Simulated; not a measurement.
Values are calculated unless marked as measured or tabulated.
All-electron atom: Fe2+ in [Ar] 3d6 (the NIST ground configuration).

Code: a radial shooting solver on a logarithmic mesh with Libxc functionals. Model: Dirac Kohn-Sham, PBE, spin-unpolarised, spherical densities, finite nucleus; open shells fill j = l - 1/2 first; Fermi nuclear charge, rms radius 3.7377 fm.

Energy parts (hartree):
total: -1271.56441
kinetic: 1289.27110
electron-nucleus: -3027.19759
Hartree: 521.56310
exchange-correlation: -55.20101

Orbitals (lengths in bohr, moments of r in powers of bohr; r(max) is where P^2 peaks; r(90%) holds 90 % of the orbital's charge):
orbital  occ.  eigenvalue (hartree)  r(90%)     <r^2>       <r^4>   r(max)
1s1/2       2             -257.8312   0.104  0.004595  0.00005432  0.03826
2s1/2       2             -30.78097   0.414   0.08406     0.01235   0.2224
2p1/2       2             -26.63336   0.383   0.06706    0.009182   0.1781
2p3/2       4             -26.17456   0.387   0.06869    0.009589   0.1806
3s1/2       2              -4.13094    1.22    0.7600      0.9383   0.7013
3p1/2       2              -2.92126    1.31    0.8556       1.286   0.7092
3p3/2       4              -2.86478    1.33    0.8744       1.343   0.7165
3d3/2       4              -0.94738    1.86     1.511       5.715   0.7108
3d5/2       2              -0.94159    1.87     1.525       5.822   0.7134

The highest occupied level is 3d5/2 at -25.622 eV. The electron density at the nucleus is 1.509e+04 e/bohr^3. For comparison, the ionisation energy in NIST's Atomic Spectra Database is 30.65 eV (measured). In exact Kohn-Sham theory the highest level is minus the ionisation energy, but local and semilocal functionals leave it too shallow, through self-interaction and a potential that decays too fast; potentials with the right tail come closer. Summed over all electrons, <r^2> = 16.41 bohr^2, which gives a Langevin (diamagnetic) susceptibility term of -13 x 10^-6 cm^3/mol. The density falls to 0.001 e/bohr^3 at r = 3.06 bohr.

Beside tabulated values, note that spin-unpolarised runs miss the spin-polarisation part of the exchange energy of open shells.

Timing: the run behind this took 0.06 s on one thread (processor not recorded).
